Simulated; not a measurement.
Reactions of H₆OSi₂ (`O[SiH2][SiH3]`).

Program: an electronic-structure code. Geometries: PBE0-D4/def2-TZVP. ΔE: electronic, gas phase. CBS: MP2 limit from def2 TZ/QZ plus the TZ coupled-cluster correction, frozen cores. This one scheme is used for every species. DFT in def2-TZVPP. No spin–orbit coupling; open shells (•) take unrestricted orbitals. One conformer a species, not always the lowest.

```tsv
reaction	CCSD(T)/CBS(def2) (kJ/mol)
`O[SiH2][SiH3]` + `O[SiH]1C=C1` → `O[SiH2]O[SiH]1C=C1` + SiH₄	-134
`O[SiH2][SiH3]` + `[SiH3]S[SiH2]S` → `[SiH3]S[SiH2]S[SiH3]` + silanol	-77
`O[SiH2][SiH3]` + `[NH2][AlH2]` → `[AlH2][NH][SiH2][SiH3]` + H₂O	26
`O[SiH2][SiH3]` + `[CH3]`• → `O[SiH2][SiH2]`• + CH₄	?
`O[SiH2][SiH3]` + BH₃ → `B[SiH2]O` + SiH₄	?
`O[SiH2][SiH3]` + `O[SiH2]O` → `O[SiH2]O[SiH2][SiH3]` + H₂O	?
`O[SiH2][SiH3]` + `NBO` → `OBN[SiH2]O` + SiH₄	-67
`O[SiH2][SiH3]` + silanol → `[SiH3]O[SiH2][SiH3]` + H₂O	-24
`O[SiH2][SiH3]` + `COCO` → `OCOC[SiH3]` + silanol	15
```

Question: Fill in the missing values. (Best estimate.)

Answer: the program gave: `O[SiH2][SiH3]` + `[CH3]`• → `O[SiH2][SiH2]`• + CH₄: -79.6 kJ/mol; `O[SiH2][SiH3]` + BH₃ → `B[SiH2]O` + SiH₄: +14.0 kJ/mol; `O[SiH2][SiH3]` + `O[SiH2]O` → `O[SiH2]O[SiH2][SiH3]` + H₂O: -22.4 kJ/mol.

Largest T1 diagnostic: 0.014, for `O[SiH2][SiH2]`•.

Wall times of runs on species here: PBE0-D4/def2-TZVP vibrational analysis (15 runs), 0.8 s to 2.3 min each. They ran on 2 to 4 threads of various AMD EPYC and Arm Neoverse processors (where recorded). Some shared hosts; development build.
